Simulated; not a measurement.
# Abstraction of Cl: CHClF2 + CH2I → CHF2 + CH2ClI

Species: CHClF2 (difluorochloromethane) `FC(F)Cl`, singlet; CH2I `[CH2]I`, doublet; CHF2 (difluoromethyl radical) `F[CH]F`, doublet; CH2ClI `ClCI`, singlet. A radical takes Cl: the energy is the difference in strength between two C–Cl bonds in different surroundings.

Shapes, held fixed at every level: PBE0-D4/def2-TZVP. Programs: an electronic-structure code. The zero-point and thermal change to 298 K, harmonic and unscaled (PBE0-D4/def2-TZVP), is +4.7 kJ/mol.

| level | kind | ΔH(298 K) (kJ/mol) | less CCSD(T)/def2-TZVPP | core time (sum over the molecules) |
| --- | --- | --- | --- | --- |
| HF/def2-TZVPP | Hartree–Fock | +31.0 | -1.4 | – |
| SPW92/def2-TZVPP | LDA | +32.9 | +0.5 | 6.5 s |
| PBE-D4/def2-TZVPP | GGA | +26.9 | -5.5 | 13 s |
| r2SCAN-D4/def2-TZVPP | meta-GGA | +34.5 | +2.1 | 28 s |
| BHLYP-D4/def2-TZVPP | global hybrid | +27.6 | -4.8 | 16 s |
| wB97X-V/def2-TZVPP | range-separated hybrid | +29.4 | -3.0 | 48 s |
| CCSD/def2-SVP | coupled cluster or CI | +33.4 | +1.0 | – |
| CCSD(T)/def2-TZVPP | coupled cluster or CI | +32.4 | 0.0 | 2.4 min |

The highest level, CCSD(T)/def2-TZVPP, gives ΔH(298 K) = +32.4 kJ/mol; the levels span +26.9 to +34.5. The column of differences is taken from that level and isn't an error. No measured value is set beside it here. Open shells run unrestricted unless RO is named. For atoms past krypton def2 sets carry core potentials with scalar relativity. Correlated rows may include outer-core shells of I, which these sets cover unevenly. Core time is wall time times threads, on shared x86 and Arm servers, and rough.

Cost: 32 timed runs behind this (inputs of 4 to 5 atoms) needed 0.55 to 50 s of wall time each (median 2 s), on 2 to 4 threads of Arm Neoverse V1 (where recorded). Of these: CCSD(T)/def2-SVP single point (4 runs), 0.8 to 1.6 s each; BHLYP-D4/def2-TZVPP single point (4 runs), 1.2 to 1.9 s each; wB97X-V/def2-TZVPP single point (4 runs), 3.3 to 9.5 s each; PBE0-D4/def2-TZVP vibrational analysis (4 runs), 19 to 50 s each. Each time covers all that its run computed. Some hosts were shared with other jobs. The program was a development build.
